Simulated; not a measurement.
Problem. Ds, 110 electrons, occupied as [Rn] 5f12 6d9 7s1 7p2 (a chosen configuration; the ground configuration is not known). Calculated with a radial shooting solver on a logarithmic mesh with Libxc functionals: Dirac Kohn-Sham, PBE, spin-unpolarised, spherical densities, finite nucleus; open shells fill j = l - 1/2 first; Fermi nuclear charge, rms radius 6.05 fm (estimated from 0.836 A^(1/3) + 0.57 fm). Some entries of the table are withheld. Estimate them.

| orbital | occ. | eigenvalue (eV) | <r^2> (bohr^2) | <1/r> (bohr^-1) |
|---|---|---|---|---|
| 1s1/2 | 2 | -182212.0 | 0.0001504 | 177.5 |
| 2s1/2 | 2 | -36701.06 | 0.002141 | 47.25 |
| 2p1/2 | 2 | -35743.21 | 0.001388 | (1) |
| 2p3/2 | 4 | -25959.33 | 0.002537 | (2) |
| 3s1/2 | 2 | -9791.715 | 0.01411 | 16.63 |
| 3p1/2 | 2 | -9321.484 | 0.01234 | 16.67 |
| 3p3/2 | 4 | -6966.659 | 0.01831 | 11.44 |
| 3d3/2 | 4 | -6224.788 | 0.01343 | 11.34 |
| 3d5/2 | 6 | -5813.018 | 0.01495 | 10.53 |
| 4s1/2 | 2 | -2776.239 | 0.06355 | 7.088 |
| 4p1/2 | 2 | -2546.911 | 0.06173 | 7.013 |
| 4p3/2 | 4 | -1881.036 | 0.08596 | 5.231 |
| 4d3/2 | 4 | -1522.507 | 0.08188 | 5.063 |
| 4d5/2 | 6 | -1412.809 | 0.08883 | 4.775 |
| 4f5/2 | 6 | (3) | (4) | (5) |
| 4f7/2 | 8 | (6) | (7) | (8) |
| 5s1/2 | 2 | -716.1416 | 0.2474 | 3.269 |
| 5p1/2 | 2 | -614.6226 | 0.2573 | 3.168 |
| 5p3/2 | 4 | -426.2640 | 0.3545 | 2.481 |
| 5d3/2 | 4 | -277.5780 | 0.4023 | 2.279 |
| 5d5/2 | 6 | -250.3635 | 0.4369 | 2.162 |
| 6s1/2 | 2 | -130.8118 | 1.030 | 1.459 |
| 6p1/2 | 2 | -94.5471 | 1.181 | 1.350 |
| 5f5/2 | 6 | -75.8797 | 0.6127 | 1.791 |
| 5f7/2 | 6 | -70.2359 | 0.6412 | 1.746 |
| 6p3/2 | 4 | -55.0698 | 1.758 | 1.051 |
| 6d3/2 | 4 | -13.6453 | 3.129 | 0.7911 |
| 7s1/2 | 1 | -11.0622 | 6.742 | 0.5274 |
| 6d5/2 | 5 | -10.4593 | 3.656 | 0.7316 |
| 7p1/2 | 2 | -4.1624 | (9) | 0.4075 |
| 7p3/2 | 0 | -1.5506 | (10) | 0.2769 |

Solution. 
(1) 2p1/2 <1/r> (bohr^-1): 47.81
(2) 2p3/2 <1/r> (bohr^-1): 28.13
(3) 4f5/2 eigenvalue (eV): -941.9414
(4) 4f5/2 <r^2> (bohr^2): 0.07662
(5) 4f5/2 <1/r> (bohr^-1): 4.558
(6) 4f7/2 eigenvalue (eV): -909.9104
(7) 4f7/2 <r^2> (bohr^2): 0.07969
(8) 4f7/2 <1/r> (bohr^-1): 4.451
(9) 7p1/2 <r^2> (bohr^2): 11.50
(10) 7p3/2 <r^2> (bohr^2): 24.60

Cost: the run behind this took 0.21 s (wall time) on one thread (processor not recorded).
